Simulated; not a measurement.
Start from `CCOCN` and change one atom or group to get `CC[O][InH][CH3]`.

PBE0-D4/def2-TZVP geometries, multiplicity 1. Each molecule was computed in one conformer, which needn't be the lowest.

Elements past krypton have def2 core potentials.

```csv
property,`CCOCN`
HOMO energy (B3LYP/def2-TZVPP) / eV,-7.16
HOMO energy (PBE0/def2-TZVPP) / eV,-7.37
size of the dipole moment (PBE/def2-TZVPP) / D,0.73
HOMO–LUMO gap (ωB97M-V/def2-TZVPP) / eV,12.46
HOMO–LUMO gap (B3LYP/def2-TZVPP) / eV,8.05
HOMO energy (ωB97M-V/def2-TZVPP) / eV,-9.81
```

Give the same properties after the change, and the shifts. (Estimate.)

The program gave:
```json
{"property": "HOMO energy (B3LYP/def2-TZVPP) / eV", "`CC[O][InH][CH3]`": "-6.93", "shift": "0.23"}
{"property": "HOMO energy (PBE0/def2-TZVPP) / eV", "`CC[O][InH][CH3]`": "-7.14", "shift": "0.23"}
{"property": "size of the dipole moment (PBE/def2-TZVPP) / D", "`CC[O][InH][CH3]`": "2.06", "shift": "1.33"}
{"property": "HOMO–LUMO gap (ωB97M-V/def2-TZVPP) / eV", "`CC[O][InH][CH3]`": "9.67", "shift": "-2.79"}
{"property": "HOMO–LUMO gap (B3LYP/def2-TZVPP) / eV", "`CC[O][InH][CH3]`": "5.50", "shift": "-2.55"}
{"property": "HOMO energy (ωB97M-V/def2-TZVPP) / eV", "`CC[O][InH][CH3]`": "-9.45", "shift": "0.36"}
```

With PBE0 the HOMO rises by 0.23 eV and the LUMO falls by 2.40 eV, so the gap narrows by about 2.63 eV. PBE moves the HOMO by 0.03 eV and ωB97M-V by 0.36 eV. Dipoles are sizes alone; their direction can turn.

B3LYP here is the variant with VWN-RPA as its local correlation; programs differ in this.

Positive LUMOs are unbound, so they and the gaps depend on the basis.

Wall-clock times of runs on species here (14 atoms): PBE0-D4/def2-TZVPP single point (2 runs), 1.8 to 3.2 s each on 2 to 4 threads, plus one NVIDIA H100 GPU for one of the runs; PBE0-D4/def2-TZVP vibrational analysis, 98 s on one NVIDIA H100 GPU, with 2 threads. They ran on AMD EPYC 7R13 or Arm Neoverse V1. The hosts and some GPUs were shared, and the program was a development build.
